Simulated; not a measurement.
Reactions of C3H10SSi, SMILES `CC[SiH2]SC`.

Gas-phase electronic energies from the program, PBE0-D4/def2-TZVP geometries. CCSD(T)/CBS is the MP2 limit (def2-TZVPP, def2-QZVPP) plus CCSD(T) − MP2 in def2-TZVPP, frozen cores. This one scheme is used for every species. DFT in def2-TZVPP. B3LYP here is the variant with VWN-RPA as its local correlation; programs differ in this. Elements past krypton have def2 core potentials. For Br, Ge, I, In outer-core shells are correlated without core-valence functions, which leaves a few kJ/mol of doubt a bond. Scalar relativity is left out up to krypton. One conformer a species, not always the lowest.

```csv
reaction,CCSD(T)/CBS(def2) (kJ/mol)
`CC[SiH2]SC` + `C[BH][ZnH]` → `CB[SiH2]CC` + `C[S][ZnH]`,-33
`CC[SiH2]SC` + `SC[NH][GeH3]` → `CS[SiH2][GeH3]` + `CCNCS`,45
`CC[SiH2]SC` + `[NH2][Al]([F])[Br]` → `CC[SiH2]Br` + `C[S][Al]([NH2])[F]`,?
`CC[SiH2]SC` + NH₃ → `CC[SiH2]N` + CH₃SH,18
`CC[SiH2]SC` + `CCS` → `CCSCC` + `CS[SiH3]`,38
`CC[SiH2]SC` + H₂S → `CS[SiH2]S` + ethane,?
`CC[SiH2]SC` + `F[SiH2][GeH2][SiH3]` → `CC[SiH2][SiH2]F` + `C[S][GeH2][SiH3]`,?
`CC[SiH2]SC` + silanol → `CC[SiH2]O[SiH3]` + CH₃SH,-50
`CC[SiH2]SC` + `[OH][In]([Cl])[Cl]` → `CS[SiH2]O` + `C[CH2][In]([Cl])[Cl]`,-74
`CC[SiH2]SC` + HI → `CS[SiH2]I` + ethane,-100
```

Problem. Fill in the missing values. (Estimate.)

Solution. The program gave: `CC[SiH2]SC` + `[NH2][Al]([F])[Br]` → `CC[SiH2]Br` + `C[S][Al]([NH2])[F]`: +19.7 kJ/mol; `CC[SiH2]SC` + H₂S → `CS[SiH2]S` + ethane: -70.0 kJ/mol; `CC[SiH2]SC` + `F[SiH2][GeH2][SiH3]` → `CC[SiH2][SiH2]F` + `C[S][GeH2][SiH3]`: +39.4 kJ/mol.

Largest T1 diagnostic: 0.014, for `[OH][In]([Cl])[Cl]`.

Wall times of runs on species here (2 to 16 atoms): PBE0-D4/def2-TZVPP single point (29 runs), 0.25 to 12 s each on 2 to 4 threads, plus one NVIDIA H100 GPU for 2 of the runs; PBE0-D4/def2-TZVP vibrational analysis (20 runs), 2.9 s to 3.5 min each on 2 to 4 threads, plus one NVIDIA H100 GPU for one of the runs. They ran on various AMD EPYC, Arm Neoverse and Intel Xeon processors (where recorded). Some hosts and some GPUs were shared, so the times are rough. The program was a development build.
